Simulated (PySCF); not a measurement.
C₆H₁₃N.
Geometry (PBE0-D3(BJ)/def2-SVP, Å), atoms numbered from 1 in this order:
```
atom  x, y, z in Å
C1    -2.3946    1.6663   -0.6922
C2    -2.2315    0.6055    0.1013
C3    -1.8153   -0.7598   -0.3480
C4    -0.4518   -1.1610    0.2077
N5     0.5862   -0.3098   -0.3120
C6     1.8887   -0.5200    0.2708
C7     2.9173    0.4241   -0.3198
H8    -2.2471    1.5945   -1.7749
H9    -2.6882    2.6408   -0.2928
H10   -2.3840    0.7261    1.1828
H11   -2.5622   -1.5000   -0.0128
H12   -1.7785   -0.8005   -1.4485
H13   -0.2363   -2.2051   -0.0815
H14   -0.4999   -1.1592    1.3231
H15    0.3070    0.6659   -0.2161
H16    2.1899   -1.5645    0.0716
H17    1.8837   -0.4199    1.3816
H18    2.6612    1.4745   -0.1036
H19    3.9181    0.2350    0.0959
H20    2.9622    0.3086   -1.4130
```

Computed with PySCF at PBE0/def2-SVPD, non-relativistic, on one gas-phase PBE0-D3(BJ)/def2-SVP geometry that isn't relaxed in the solvent. The solvent is an IEF-PCM continuum (Bondi radii, 1.10 Å for H, scaled by 1.2), and excitations are vertical TDDFT with non-equilibrium linear response and a frozen core. Specific hydrogen bonds and non-electrostatic terms are outside this model.

| run | E − E(gas) (kcal/mol) | HOMO (eV) | HOMO–LUMO gap (eV) | dipole (D) | lowest singlet (eV) | static polarisability (au) |
| --- | --- | --- | --- | --- | --- | --- |
| gas | 0.00 | -6.33 | 6.46 | 0.79 | 5.41 | 85.8 |
| P | -2.33 | -6.37 | 6.57 | 1.11 | 5.51 | 105.7 |
| Q | -3.34 | -6.42 | 6.62 | 1.32 | 5.57 | 115.6 |

**Question.** The runs were made in chloroform and methanol. Which run belongs to which solvent?

**Answer.** P = chloroform, Q = methanol. The dielectric constants are 4.711 (chloroform), 32.61 (methanol), and the energy falls further as ε rises. The optical constants n² used for the excitations are 2.09, 1.77 in the same order. In this model the ground state sees the solvent through ε alone.

**Question.** How constant is the ratio of the lowering to (ε − 1)/(2ε + 1)?

**Answer.** 
```tsv
solvent	(ε − 1)/(2ε + 1)	E − E(gas) (kcal/mol)	ratio (kcal/mol)	polarisation term (kcal/mol)
chloroform	0.356	-2.33	-6.6	-2.55
methanol	0.477	-3.34	-7.0	-3.85
```

The ratio changes by +6.8 % in size from chloroform to methanol. The polarisation term is half the interaction of the solute with the induced surface charges.

Run times: 3 timed runs behind this (TDDFT PBE0/def2-SVPD; inputs of 20 atoms) took 50 to 59 s of wall time each, on one thread of Intel Xeon Platinum 8488C. The hosts were shared with other jobs.
